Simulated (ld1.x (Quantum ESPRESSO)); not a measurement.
Scattering properties, RRKJ potential for iridium (Ir)

* Element: Ir (Z = 77)
* Generator: ld1.x (Quantum ESPRESSO) 7.5
* Type: norm-conserving RRKJ (Kleinman–Bylander form)
* Functional: PBE
* Relativity: scalar-relativistic
* Frozen core: [Kr] 4d10 4f14
* Valence charge: 17
* Reference configuration: 5s2 5p6 5d6 6s0 6p0 (charge +3)
* Partial waves: 5s (bound): rc 0.95 bohr; 5p (bound): rc 1.95 bohr; 5d (bound): rc 1.60 bohr
* Local potential: all-electron potential smoothed inside 0.90 bohr (lloc = -1)
* Core correction: none
* rho0: 0.02

The phase is arctan(r·u′/u) with u = r·R(r), unwrapped; energies in Ry, scanned from -12 to 5 Ry. A pole is an energy at which the radial function vanishes at the test radius. The pseudo phase is shifted by a multiple of π to meet the all-electron one at the reference energy, and phase errors are pseudo minus all-electron; the curves can meet again beyond the range given. Levels narrower than the energy grid can be missing from the lists of poles.

```csv
channel,radius (bohr),reference energy (Ry),"poles, all-electron","poles, pseudo",unbroken range about the reference energy with phases within 0.05 rad,phase error 1 Ry above the reference energy (rad)
s,2.14,-9.52,"-9.45, 2.29","-9.45, 2.17",the whole range,-0.000
p,2.14,-6.32,"-6.08, 4.82","-6.09, -1.84",below -3.3,-0.003
d,2.14,-2.71,-1.76,-1.76,below 1.7,-0.001
```

Note: ghost states, extra bound levels that the all-electron valence spectrum of the same l lacks: s at -339.4 eV, p at -30.5 eV. A true bound ghost makes a file unfit for plane-wave use.

Phases in the p channel:

```tsv
E (Ry)	all-electron	pseudo
-12.00	1.409	1.409
-11.52	1.404	1.404
-11.04	1.398	1.398
-10.56	1.391	1.391
-10.08	1.383	1.383
-9.60	1.374	1.374
-9.12	1.363	1.362
-8.64	1.348	1.347
-8.16	1.328	1.327
-7.68	1.295	1.294
-7.20	1.227	1.225
-6.72	0.895	0.890
-6.24	-1.453	-1.453
-5.76	-1.673	-1.674
-5.28	-1.737	-1.740
-4.80	-1.777	-1.783
-4.32	-1.811	-1.822
-3.84	-1.847	-1.867
-3.36	-1.888	-1.931
-2.88	-1.940	-2.054
-2.40	-2.011	-2.608
-1.92	-2.117	-4.629
-1.44	-2.292	-4.939
-0.96	-2.610	-5.105
-0.48	-3.161	-5.304
0.00	-3.755	-5.650
0.48	-4.122	-6.276
0.96	-4.322	-6.930
1.44	-4.439	-7.294
1.92	-4.516	-7.482
2.40	-4.570	-7.591
2.88	-4.610	-7.662
3.36	-4.642	-7.712
3.84	-4.669	-7.750
4.32	-4.691	-7.780
4.80	-4.712	-7.804
```

Run time: the calculation behind this took 6.9 s of wall time on one thread (processor not recorded).
